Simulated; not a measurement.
Input (LC-wPBE/def2-TZVPD):

Input:
```yaml
crystal:
  periodic: [false, false, false]
  atoms:
    - {symbol: Mg, position_ang: [0.76862717, 0.74646260, 1.00834911]}
    - {symbol: Cl, position_ang: [0.69058726, -0.01949835, -1.26968230]}
    - {symbol: Cl, position_ang: [-1.23314762, -0.50741643, 0.55790645]}
basis:
  gaussian:
    orbitals: def2-TZVPD
hamiltonian:
  xc: {name: LC-wPBE}
magnetization: {spin_polarized: true, initial_magnetization: 2}
output: {forces: true}
```

End of the output:

```
311 factors; integrals over basis functions are off by at most 3.9e-5 eV
mean field: 0.61 GiB planned
mean field evaluation 1: about -30480.9944 eV, gradient 9.4e0 eV
mean field evaluation 2: about -30481.7122 eV, gradient 5.5e0 eV
mean field evaluation 4: about -30481.8922 eV, gradient 5.1e-1 eV
mean field evaluation 8: about -30481.8878 eV, gradient 5.6e-2 eV
mean field evaluation 16: about -30481.8880 eV, gradient 2.4e-4 eV
mean field -30481.88795455 eV, -1120.1887209639 hartree, gradient 1.3e-5 eV, S^2 2.009067; 1 other end points of the search recorded, 0 dependent functions left out
the calculation of the forces begins
reference -30481.88795456 eV, -1120.1887209643 hartree; 24, 22 occupied and 103, 105 virtual orbitals, 868 factors
Total energy: -30481.88795456 eV, -1120.1887209643 hartree
Atom 0 at     0.768627     0.746463     1.008349 Å, force    -0.110105    -0.106930    -0.144445 eV/Å
Atom 1 at     0.690587    -0.019498    -1.269682 Å, force    -0.319592    -0.041556     0.428142 eV/Å
Atom 2 at    -1.233148    -0.507416     0.557906 Å, force     0.429697     0.148486    -0.283698 eV/Å
Dipole moment:     0.215560     0.209344     0.282790 e Å
```
